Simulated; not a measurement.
Reactions of BFH4O2Si (`O[SiH2]B(O)F`).

Gas-phase electronic energies from the program, PBE0-D4/def2-TZVP geometries. CCSD(T)/CBS adds triple-zeta CCSD(T) − MP2 to the extrapolated MP2 energy (def2 sets, frozen cores). This one scheme is used for every species. DFT in def2-TZVPP. Elements past krypton have def2 core potentials. For As, Br, Sb, Sn outer-core shells are correlated without core-valence functions, which leaves a few kJ/mol of doubt a bond. Scalar relativity is left out up to krypton. Each species was taken in one conformer, which may not be the lowest.

```tsv
reaction	CCSD(T)/CBS(def2) (kJ/mol)
`O[SiH2]B(O)F` + `O[SiH2]S` → `O[SiH2]O[SiH2]S` + `OBF`	-163
`O[SiH2]B(O)F` + `[OH][SnH2][Br]` → `O[SiH2]B(F)Br` + `[OH][SnH2][OH]`	138
`O[SiH2]B(O)F` + `C=[C](O)[AlH2]` → `C=[C]([AlH2])[SiH2]O` + `OB(O)F`	-233
`O[SiH2]B(O)F` + `CN[SiH3]` → `CB(O)F` + `O[SiH2]N[SiH3]`	-203
`O[SiH2]B(O)F` + `F[Si](S)(Cl)Cl` → `O[SiH2]S[Si](F)(Cl)Cl` + `OBF`	?
`O[SiH2]B(O)F` + `CC(O)=S` → `CC(=S)O[SiH2]O` + `OBF`	?
`O[SiH2]B(O)F` + `CN[SiH3]` → `CN([SiH3])[SiH2]O` + `OBF`	?
`O[SiH2]B(O)F` + `[AsH3]` → `O[SiH2][AsH2]` + `OBF`	-59
`O[SiH2]B(O)F` + `[CH3][SbH][SiH3]` → `OB(F)[SiH2][SiH3]` + `[CH3][SbH][OH]`	99
```

**Question.** Fill in the missing values. (Best estimate.)

**Answer.** The calculation gave: `O[SiH2]B(O)F` + `F[Si](S)(Cl)Cl` → `O[SiH2]S[Si](F)(Cl)Cl` + `OBF`: -110.8 kJ/mol; `O[SiH2]B(O)F` + `CC(O)=S` → `CC(=S)O[SiH2]O` + `OBF`: -108.7 kJ/mol; `O[SiH2]B(O)F` + `CN[SiH3]` → `CN([SiH3])[SiH2]O` + `OBF`: -107.9 kJ/mol.

Largest T1 diagnostic: 0.017, for `CC(O)=S`.

Wall-clock times of runs on species here (4 to 14 atoms): PBE0-D4/def2-TZVPP single point (23 runs), 0.35 to 10 s each on 2 to 4 threads, plus one NVIDIA H100 GPU for 3 of the runs; PBE0-D4/def2-TZVP vibrational analysis (17 runs), 4.7 s to 5.7 min each on 2 to 4 threads. They ran on various AMD EPYC, Arm Neoverse and Intel Xeon processors (where recorded). Some hosts and some GPUs were shared with other jobs. The program was a development build.
